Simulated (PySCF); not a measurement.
Species: C5H8BNO2.
Structure used (PBE0-D3(BJ)/def2-SVP), in Å, numbered top down from 1:
```
atom  x, y, z in Å
N1     3.4310   -1.3790   -0.1119
C2     2.7227   -0.4765    0.0380
C3     1.7918    0.6257    0.2267
C4     0.3632    0.1482    0.4912
C5    -0.2317   -0.6525   -0.6549
C6    -1.7007   -0.9110   -0.3866
O7    -2.3905    0.2883   -0.1007
B8    -1.7344    1.3398    0.4453
O9    -0.4038    1.3048    0.7489
H10    2.1231    1.2446    1.0748
H11    1.8005    1.2700   -0.6675
H12    0.3712   -0.4768    1.4035
H13    0.3119   -1.6010   -0.7842
H14   -0.1203   -0.0799   -1.5923
H15   -2.1844   -1.3781   -1.2576
H16   -1.8218   -1.6047    0.4643
H17   -2.3427    2.3532    0.6731
```

Computed with PySCF at PBE0/pcSseg-1 and CAM-B3LYP/def2-SVPD, non-relativistic, on one gas-phase PBE0-D3(BJ)/def2-SVP geometry that isn't relaxed in the solvent. The solvent is an IEF-PCM continuum (van der Waals radii × 1.2). Specific hydrogen bonds and non-electrostatic terms are outside this model.

Gas phase at PBE0/pcSseg-1: HOMO -8.83 eV, LUMO 0.42 eV, dipole 1.29 D.

Q: What does the continuum do to the energy, the frontier levels and the dipole at PBE0/pcSseg-1 in chloroform?

A: 
```csv
solvent,ε,E(solvent) − E(gas) (kcal/mol),polarisation term (kcal/mol),distortion of the solute (kcal/mol),HOMO (eV),LUMO (eV),dipole (D)
chloroform,4.711,-6.52,-7.36,0.84,-8.62,0.52,1.47
```

The first energy column is the sum of the next two and covers electrostatics alone.

Q: Which radius a makes the point-dipole formula ΔE = −[(ε − 1)/(2ε + 1)]·μ²/a³ give the value in chloroform, with the gas-phase dipole?

A: μ = 0.509 au and |ΔE| = 0.01039 Eh give a = 1.10 Å; the farthest nucleus lies 3.70 Å from the centroid of the nuclei, so such a sphere wouldn't even hold the nuclei. The formula assumes a rigid point dipole at the centre of a sphere.

Q: Give the dipole vector in the frame of the coordinates (D, pointing from negative to positive charge), gas and chloroform.

A: Gas (-1.24, 0.27, -0.24), solvent (-1.40, 0.37, -0.26). Its length changes by +14 % and its direction by 3°.

Q: Which Hirshfeld charges (PBE0/pcSseg-1) respond most in chloroform (means over atoms taken as equivalent)?

A: 
| atoms | environment | gas (e) | solvent (e) | change |
| --- | --- | --- | --- | --- |
| N1 | nitrile nitrogen | -0.224 | -0.266 | -0.042 |
| C2 | nitrile carbon | +0.087 | +0.103 | +0.016 |
| O7 | boron-bound oxygen | -0.178 | -0.187 | -0.009 |
| H11 | methylene hydrogen | +0.067 | +0.076 | +0.009 |
| H10 | methylene hydrogen | +0.072 | +0.079 | +0.007 |
| H12 | methine hydrogen | +0.044 | +0.050 | +0.006 |
| H17 | B–H hydrogen | -0.058 | -0.063 | -0.005 |
| H16 | methylene hydrogen | +0.046 | +0.051 | +0.005 |
| B8 | three-coordinate boron | +0.210 | +0.205 | -0.005 |
| O9 | boron-bound oxygen | -0.172 | -0.177 | -0.005 |
| C3 | sp3 carbon next to a nitrile | -0.044 | -0.040 | +0.004 |
| H14 | methylene hydrogen | +0.044 | +0.048 | +0.004 |

Q: Which Mayer bond orders change most in chloroform?

A: 
```csv
bond,length (Å),gas,solvent,change
C6–O7,1.413,0.879,0.864,-0.015
O9–C4,1.412,0.860,0.846,-0.014
B8–O9,1.365,1.127,1.137,+0.010
C2–C3,1.455,0.988,0.997,+0.009
N1–C2,1.157,3.037,3.046,+0.009
C3–H10,1.101,0.921,0.913,-0.008
C3–H11,1.102,0.917,0.909,-0.008
O7–B8,1.354,1.179,1.185,+0.006
```

Q: How do the nuclear quadrupole coupling constants eQVzz/h respond in chloroform?

A: 
| nucleus | Q (barn) | gas (MHz) | solvent (MHz) | η gas | η solvent |
| --- | --- | --- | --- | --- | --- |
| 14N at N1 | 0.02044 | -4.55 | -4.26 | 0.07 | 0.07 |
| 17O at O7 | -0.0256 | -9.31 | -9.09 | 0.03 | 0.03 |
| 11B at B8 | 0.04059 | 3.30 | 3.27 | 0.48 | 0.45 |
| 17O at O9 | -0.0256 | -9.42 | -9.29 | 0.08 | 0.08 |

Gas phase at CAM-B3LYP/def2-SVPD: HOMO -10.32 eV, LUMO 0.75 eV, dipole 1.34 D.

Q: What does the continuum do to the energy, the frontier levels and the dipole at CAM-B3LYP/def2-SVPD in chloroform?

A: 
```csv
solvent,ε,E(solvent) − E(gas) (kcal/mol),polarisation term (kcal/mol),distortion of the solute (kcal/mol),HOMO (eV),LUMO (eV),dipole (D)
chloroform,4.711,-6.72,-7.66,0.94,-10.09,0.98,1.52
```

Q: How does the static polarisability (CAM-B3LYP/def2-SVPD, frozen core, with the continuum's full static response) change?

A: 
```
    medium  isotropic (au)  principal values (au)  ⟨r²⟩ of the electrons (bohr²)
       gas            78.9       62.8, 77.1, 96.9                         1314.3
chloroform            95.4      77.6, 93.1, 115.6                         1316.8
```

The isotropic value in chloroform is 1.21 times the gas-phase one; no cavity-field correction is applied. ⟨r²⟩ is taken about the centre of nuclear charge.

Time: 31 s; peak memory 1.2 GiB. Hardware: an Arm Neoverse V1 with one thread (shared host). This is the whole shielding run at PBE0/pcSseg-1 in chloroform, SCF included.
